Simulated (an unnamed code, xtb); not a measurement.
# Ranking isomers of CH6AlFOSi

6 gas-phase structures of CH6AlFOSi, found in a search over its isomers (lower ones may exist). Each was relaxed with GFN2-xTB; where two conformers were screened, the lower at r2SCAN-D4/def2-SVP is listed:

A. a singlet given by its coordinates
B. `[CH3][AlH][O][SiH2]F`, a singlet
C. `[CH3][Al]([F])[O][SiH3]`, a singlet
D. `C[SiH2][Al]([OH])[F]`, a singlet
E. `C[SiH2][O][AlH][F]`, a singlet
F. `C[Si@H](F)[O][AlH2]`, a singlet

A (Å):

```xyz
11

C     0.9788    0.8061    0.7611
Al    0.5180   -0.7279    2.0630
F     1.0958   -2.2672    1.8449
O    -1.1354   -0.6974    1.1027
Si   -0.7750    0.6737    0.1132
H    -1.9721   -1.1634    1.0507
H    -1.0616    0.1881   -1.2375
H    -1.7939    1.6484    0.5046
H     1.1870    1.7901    1.1822
H     1.7145    0.6553   -0.0321
H     0.1058   -0.3422    3.4848
```

Close contacts (Å): C1–Al2 2.06, C1–Si5 1.87, Al2–F3 1.66, Al2–O4 1.91, O4–Si5 1.73, C1–H9 1.09, C1–H10 1.09, Al2–H11 1.53, O4–H6 0.96, Si5–H7 1.46, Si5–H8 1.46.

Q: Estimate their order in r2SCAN-D4/def2-SVP energy at these geometries, lowest first.

A: Calculated order at r2SCAN-D4/def2-SVP: C (0.0), E (1.0), F (9.9), B (11.9), A (20.1), D (25.2) kcal/mol.

Energies above the lowest of each column, in kcal/mol; the last columns are at PBE0-D3(BJ)/def2-SVP geometries and were run for some of them only (a dash: not run or not comparable):

```json
{"structure": "C", "GFN2-xTB": "8.5", "HF/STO-3G": "0.0", "r2SCAN-D4/def2-SVP": "0.0", "PBE0-D3(BJ)/def2-SVP": "0.0", "CCSD(T)/def2-SVP + ΔMP2/def2-TZVPP": "0.0"}
{"structure": "E", "GFN2-xTB": "0.0", "HF/STO-3G": "1.8", "r2SCAN-D4/def2-SVP": "1.0", "PBE0-D3(BJ)/def2-SVP": "0.3", "CCSD(T)/def2-SVP + ΔMP2/def2-TZVPP": "0.0"}
{"structure": "F", "GFN2-xTB": "14.5", "HF/STO-3G": "14.4", "r2SCAN-D4/def2-SVP": "9.9", "PBE0-D3(BJ)/def2-SVP": "9.0", "CCSD(T)/def2-SVP + ΔMP2/def2-TZVPP": "7.8"}
{"structure": "B", "GFN2-xTB": "18.0", "HF/STO-3G": "15.2", "r2SCAN-D4/def2-SVP": "11.9", "PBE0-D3(BJ)/def2-SVP": "10.7", "CCSD(T)/def2-SVP + ΔMP2/def2-TZVPP": "–"}
{"structure": "A", "GFN2-xTB": "36.7", "HF/STO-3G": "2.3", "r2SCAN-D4/def2-SVP": "20.1", "PBE0-D3(BJ)/def2-SVP": "–", "CCSD(T)/def2-SVP + ΔMP2/def2-TZVPP": "–"}
{"structure": "D", "GFN2-xTB": "39.3", "HF/STO-3G": "31.3", "r2SCAN-D4/def2-SVP": "25.2", "PBE0-D3(BJ)/def2-SVP": "–", "CCSD(T)/def2-SVP + ΔMP2/def2-TZVPP": "–"}
```

CCSD(T)/def2-SVP + ΔMP2/def2-TZVPP has C and E within 1 kcal/mol of each other at the bottom, and every level picks one of them. CCSD(T)/def2-SVP + ΔMP2/def2-TZVPP orders those it was run on as E (0.0), C (0.0), F (7.8) kcal/mol. Less than 1 kcal/mol parts E and C, so the order within that pair means little. Flexible structures stand in one conformer each, not always the lowest. Frequencies (PBE0-D3(BJ)/def2-SVP) were run for C, E, F alone. ΔMP2 is the change of the MP2 energy from the smaller to the larger basis.

Over these structures GFN2-xTB departs from r2SCAN-D4/def2-SVP by 4.9 kcal/mol on average once a common shift is removed. The r2SCAN-D4/def2-SVP energy: about 2.3 s on a shared host (unnamed code).

Hardware used for the timed runs behind this: 2 threads of Arm Neoverse V1. The machines were shared with other jobs. The unnamed code was a development build.
